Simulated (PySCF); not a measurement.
Ga(H)2(Me)(OH2) (CH₇GaO), SMILES O.[CH3][GaH2] (of its parts, which are bonded in the computed structure), neutral, multiplicity 1.

Coordinates come from a ωB97X-D3(BJ)/def2-SVP optimisation. The structure was generated by enumeration; whether it is a known compound was not checked.

All values below come from PBE0/def2-TZVPD (PySCF).

Gas-phase values at a fixed geometry.

Computed frontier levels, gap, dipole moment and polarisability:
* **highest occupied level**: -7.35 eV
* **lowest empty level**: -0.85 eV
* **orbital gap**: 6.50 eV
* **dipole moment**: 3.47 D
* **quadrupole, principal values (traceless, Buckingham form, about the centre of nuclear charge)**: -8.84, -3.81, 12.65 D·Å
* **mean static polarisability**: 55.7 bohr³ (8.26 Å³)
* **polarisability, principal values**: 50.3, 54.1, 62.7 bohr³
